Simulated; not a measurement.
Values are calculated unless marked as measured or tabulated.
Excited configurations of Ac: one electron is placed in a higher orbital outside [Rn] 7s2. The ground configuration is [Rn] 6d1 7s2. Level of theory: scalar-relativistic Kohn-Sham, PBE, spin-polarised, spherical densities, finite nucleus; open shells are filled with parallel spins first (spin-orbit coupling, left out, can overturn this in heavy ions); Fermi nuclear charge, rms radius 5.6697 fm (a radial shooting solver on a logarithmic mesh with Libxc functionals). Excitation = E - E(ground); binding = E(ion) - E, where the ion is the core of charge +1; n* = 1/sqrt(2 binding) in atomic units, and the quantum defect is n - n*.

outer orbital  excitation (eV)  binding (eV)     n*  quantum defect  eigenvalue (eV)  <r> (bohr)
6f                       4.248         0.991  3.706           2.294           -0.469       15.99
7d                       3.676         1.562  2.951           4.049           -0.806       11.30
7f                       4.530         0.708  4.384           2.616           -0.400       27.00

Estimate the row for 7p.

Answer. excitation (eV) 1.412; binding (eV) 3.826; n* 1.886; quantum defect 5.114; eigenvalue (eV) -2.136; <r> (bohr) 5.712. The Delta-SCF ionisation energy is 5.238 eV (NIST Atomic Spectra Database: 5.380 eV, measured). Self-interaction in the functional shifts the binding energies and quantum defects, so they are the method's values and not measured ones. Open shells are spherical and high-spin; term and fine-structure splittings are not resolved. Spin-orbit splitting is averaged out at the scalar-relativistic level.

Timing: 6 timed runs behind this took 0.33 to 2.4 s of wall time each (median 0.38 s), on one thread of Arm Neoverse V2. The hosts were shared with other jobs, which can slow a run.
